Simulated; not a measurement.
Species: the neptunium ion Np+. Configuration: [Rn] 5f4 6d1 7s1 (the NIST ground configuration).

All-electron calculation, Dirac Kohn-Sham, PBE, spin-unpolarised, spherical densities, finite nucleus; open shells fill j = l - 1/2 first; Fermi nuclear charge, rms radius 5.7436 fm. Program: a radial shooting solver on a logarithmic mesh with Libxc functionals.

Energy parts (Ry):
| part | energy |
|---|---|
| total | -57719.6857 |
| kinetic | 70994.0489 |
| electron-nucleus | -149193.9028 |
| Hartree | 21456.0648 |
| exchange-correlation | -975.8967 |

Orbitals (lengths in bohr, moments of r in powers of bohr; <r^-3> diverges for s and p1/2):
| orbital | occ. | eigenvalue (Ry) | <r^-3> | <1/r> |
|---|---|---|---|---|
| 1s1/2 | 2 | -8727.277 | - | 124.8 |
| 2s1/2 | 2 | -1637.143 | - | 31.65 |
| 2p1/2 | 2 | -1580.987 | - | 31.64 |
| 2p3/2 | 4 | -1284.155 | 36750 | 23.08 |
| 3s1/2 | 2 | -415.1057 | - | 11.51 |
| 3p1/2 | 2 | -389.1624 | - | 11.42 |
| 3p3/2 | 4 | -320.5790 | 9159 | 9.158 |
| 3d3/2 | 4 | -278.9981 | 1632 | 9.062 |
| 3d5/2 | 6 | -265.1612 | 1248 | 8.610 |
| 4s1/2 | 2 | -106.8089 | - | 4.934 |
| 4p1/2 | 2 | -95.00195 | - | 4.827 |
| 4p3/2 | 4 | -77.02444 | 2430 | 4.049 |
| 4d3/2 | 4 | -58.09506 | 407.0 | 3.870 |
| 4d5/2 | 6 | -54.79822 | 302.8 | 3.712 |
| 4f5/2 | 6 | -29.91165 | 75.20 | 3.449 |
| 4f7/2 | 8 | -29.04446 | 70.28 | 3.389 |
| 5s1/2 | 2 | -24.20647 | - | 2.196 |
| 5p1/2 | 2 | -19.57360 | - | 2.085 |
| 5p3/2 | 4 | -15.26577 | 580.0 | 1.796 |
| 5d3/2 | 4 | -8.44825 | 80.60 | 1.574 |
| 5d5/2 | 6 | -7.80717 | 59.09 | 1.514 |
| 6s1/2 | 2 | -4.07137 | - | 0.9250 |
| 6p1/2 | 2 | -2.72615 | - | 0.8186 |
| 6p3/2 | 4 | -2.02523 | 89.88 | 0.6965 |
| 5f5/2 | 4 | -0.76785 | 6.491 | 0.9699 |
| 5f7/2 | 0 | -0.69738 | 5.864 | 0.9417 |
| 7s1/2 | 1 | -0.68750 | - | 0.3376 |
| 6d3/2 | 1 | -0.59846 | 5.820 | 0.4486 |
| 6d5/2 | 0 | -0.55382 | 4.029 | 0.4248 |

The highest occupied level is 6d3/2 at -8.142 eV. The configuration is held as typed, so some empty levels lie below it. The electron density at the nucleus is 6.755e+06 e/bohr^3.

Run time: the calculation behind this took 0.18 s (wall time) on one thread (processor not recorded).
